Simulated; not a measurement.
Geometry optimisation, DFT PBE, scalar-relativistic, plane waves, PAW.

Input file:

```yaml
crystal:
  lattice:
    - [7.5, 0.0, 0.0]
    - [-3.75, 6.495191, 0.0]
    - [0.0, 0.0, 14.9]
  atoms:
    - { symbol: Pt, position: [0.0, 0.0, 0.1644295] }
    - { symbol: Se, position: [0.3333333, 0.1666667, 0.261745] }
    - { symbol: Se, position: [0.1666667, 0.3333333, 0.0671141] }
    - { symbol: Pt, position: [0.0, 0.5, 0.1644295] }
    - { symbol: Se, position: [0.3333333, 0.6666667, 0.261745] }
    - { symbol: Se, position: [0.1666667, 0.8333333, 0.0671141] }
    - { symbol: Pt, position: [0.5, 0.0, 0.1644295] }
    - { symbol: Se, position: [0.8333333, 0.1666667, 0.261745] }
    - { symbol: Se, position: [0.6666667, 0.3333333, 0.0671141] }
    - { symbol: Pt, position: [0.5, 0.5, 0.1644295] }
    - { symbol: Se, position: [0.8333333, 0.6666667, 0.261745] }
    - { symbol: Se, position: [0.6666667, 0.8333333, 0.0671141] }
    - { symbol: S, position: [0.1023668, 0.6806178, 0.3597315], spin: 1.0 }
    - { symbol: H, position: [-0.0155653, 0.5586517, 0.4268456] }
magnetization:
  spin_polarized: true
basis:
  ecutwfc: 420.0
kpoints:
  mp_grid: { grid: [2, 2, 1] }
hamiltonian:
  xc: pbe
scf:
  occupations: { method: gaussian, width: 0.02 }
  lower_state_search: "off"
relax:
  f_tol: 0.03
  max_steps: 60
  adjacent_minimum: "off"
```

Command:

```bash
$ dft run input.yaml --threads 4 --pin off --max-ram 10240MiB --backend cpu --events-out ev --progress --plain --runs-dir out
```

Problem. Where does it end, and by what steps?

Solution. It converged. The force dipped under the threshold on the way, but the program's further checks kept it going. Limits of this set-up: coarse k mesh, slab without dipole correction. After 24 steps the energy has fallen by 2.167 eV; S13 moved furthest, 1.32 Å. Parted: Se5–S13.

```json
{"step": "0", "energy less start (eV)": "0.0000", "largest force component (eV/Å)": "2.336", "accepted": "yes"}
{"step": "1", "energy less start (eV)": "-1.3781", "largest force component (eV/Å)": "1.527", "accepted": "yes"}
{"step": "2", "energy less start (eV)": "-1.6996", "largest force component (eV/Å)": "1.003", "accepted": "yes"}
{"step": "3", "energy less start (eV)": "-1.8498", "largest force component (eV/Å)": "1.044", "accepted": "yes"}
{"step": "4", "energy less start (eV)": "-1.9269", "largest force component (eV/Å)": "0.407", "accepted": "yes"}
{"step": "5", "energy less start (eV)": "-1.9504", "largest force component (eV/Å)": "0.107", "accepted": "yes"}
{"step": "6", "energy less start (eV)": "-1.9547", "largest force component (eV/Å)": "0.082", "accepted": "yes"}
{"step": "7", "energy less start (eV)": "-1.9541", "largest force component (eV/Å)": "0.335", "accepted": "no"}
{"step": "8", "energy less start (eV)": "-1.9604", "largest force component (eV/Å)": "0.108", "accepted": "yes"}
{"step": "9", "energy less start (eV)": "-1.9653", "largest force component (eV/Å)": "0.103", "accepted": "yes"}
{"step": "10", "energy less start (eV)": "-1.9855", "largest force component (eV/Å)": "0.176", "accepted": "yes"}
{"step": "11", "energy less start (eV)": "-2.0439", "largest force component (eV/Å)": "0.404", "accepted": "yes"}
{"step": "12", "energy less start (eV)": "-2.1098", "largest force component (eV/Å)": "0.435", "accepted": "yes"}
{"step": "13", "energy less start (eV)": "-2.0755", "largest force component (eV/Å)": "0.440", "accepted": "no"}
{"step": "14", "energy less start (eV)": "-2.1379", "largest force component (eV/Å)": "0.257", "accepted": "yes"}
{"step": "15", "energy less start (eV)": "-2.1517", "largest force component (eV/Å)": "0.172", "accepted": "yes"}
{"step": "16", "energy less start (eV)": "-2.1504", "largest force component (eV/Å)": "0.294", "accepted": "no"}
{"step": "17", "energy less start (eV)": "-2.1586", "largest force component (eV/Å)": "0.068", "accepted": "yes"}
{"step": "18", "energy less start (eV)": "-2.1609", "largest force component (eV/Å)": "0.047", "accepted": "yes"}
{"step": "19", "energy less start (eV)": "-2.1637", "largest force component (eV/Å)": "0.023", "accepted": "yes"}
{"step": "20", "energy less start (eV)": "-2.1651", "largest force component (eV/Å)": "0.028", "accepted": "yes"}
{"step": "21", "energy less start (eV)": "-2.1659", "largest force component (eV/Å)": "0.169", "accepted": "yes"}
{"step": "22", "energy less start (eV)": "-2.1666", "largest force component (eV/Å)": "0.084", "accepted": "yes"}
{"step": "23", "energy less start (eV)": "-2.1670", "largest force component (eV/Å)": "0.019", "accepted": "yes"}
{"step": "24", "energy less start (eV)": "-2.1670", "largest force component (eV/Å)": "0.019", "accepted": "yes"}
```

```xyz
14
Lattice="7.5000 0.0000 0.0000 -3.7500 6.4952 0.0000 0.0000 0.0000 14.9000" Properties=species:S:1:pos:R:3
Pt 0.138 -0.034 2.427
Se 2.002 1.052 3.731
Se 0.070 2.051 1.044
Pt -1.717 3.194 2.407
Se 0.136 4.267 3.730
Se -1.726 5.377 1.115
Pt 3.884 -0.045 2.442
Se 5.762 1.042 3.738
Se 3.876 2.117 1.115
Pt 1.950 3.173 2.383
Se 3.935 4.302 3.712
Se 2.000 5.365 1.120
S -2.857 4.980 5.891
H -2.700 3.686 6.264
```

The run took 7.9 min on 4 threads of Intel(R) Xeon(R) Platinum 8259CL CPU @ 2.50GHz (Skylake/Cascade Lake) (shared host), peak memory 2.2 GiB.
